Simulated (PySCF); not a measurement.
**Electron correlation in Rn (radon, neutral)**

[Rn], closed-shell 1S. Calculation: PySCF 2.14, in aug-cc-pwCVTZ-DK3 (11s10p8d5f1g, 125 functions); the spin-free X2C one-electron Hamiltonian (Gaussian nucleus). Frozen: [Xe] 4f14 5d10; 8 electrons correlated.

```tsv
level	correlation energy (mhartree)
CCSD	-150.78
(T)	-5.15
CCSD(T)	-155.93
```

Diagnostics: T1 = 0.0041, D1 = 0.0098, largest double amplitude 0.025.

Is a single reference adequate?

Yes, within this model without spin-orbit coupling: T1 lies below 0.03 and no double amplitude reaches 0.07.
